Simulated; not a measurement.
Consider the ligand exchange at the Al–O bond: `C[O][Al]([OH])[O][SiH3]` + H₂S → `[OH][Al]([SH])[O][SiH3]` + CH₃OH.

Isolated molecules relaxed with PBE0-D4/def2-TZVP; ΔE leaves out vibrations. CCSD(T)/CBS is the MP2 limit (def2-TZVPP, def2-QZVPP) plus CCSD(T) − MP2 in def2-TZVPP, frozen cores. This one scheme is used for every species. DFT in def2-TZVPP. One conformer a species, not always the lowest.

```tsv
level	ΔE (kJ/mol)
LDA (SPW92)	14.7
B2PLYP	23.0
r2SCANh	16.3
CCSD(T)/def2-TZVPP	21.3
```

**Question.** What does CCSD(T)/CBS give? (An estimate is asked.)

**Answer.** The calculation gave: +18.1 kJ/mol. The listed levels differ from it by -3.4, 4.9, -1.8, 3.2 kJ/mol.

Largest T1 diagnostic among the species: 0.012.

At CCSD(T), def2-SVP lies +10.4 kJ/mol from the extrapolated value and def2-TZVPP +3.2 kJ/mol. Leaving LDA and LC-ωPBE aside and taking each functional with its dispersion term where it has one, the values, not all of them listed here, spread over 16.6 kJ/mol, from HSE06-D4 to CAM-B3LYP-D4. LDA lies +4.5 kJ/mol from PBE without D4. In def2-TZVPP, CCSD(T) changes the Hartree–Fock value by −3.8 kJ/mol (the triples alone add −1.8 kJ/mol) and MP2 changes it by −4.9 kJ/mol.

CCSD(T)/CBS has its own doubt, a few kJ/mol and more with outer-core shells, so smaller differences from it don't rank the levels.

Wall times of runs on species here (3 to 13 atoms): CCSD(T)/def2-SVP single point (4 runs), 0.15 to 4 s each on 2 to 4 threads, plus one NVIDIA H100 GPU for one of the runs; PBE0-D4/def2-TZVP vibrational analysis (4 runs), 2.9 s to 2.4 min each on 2 to 4 threads, plus one NVIDIA H100 GPU for one of the runs. The processor was AMD EPYC 7R13 (where recorded). Some hosts and some GPUs were shared with other jobs. The program was a development build.
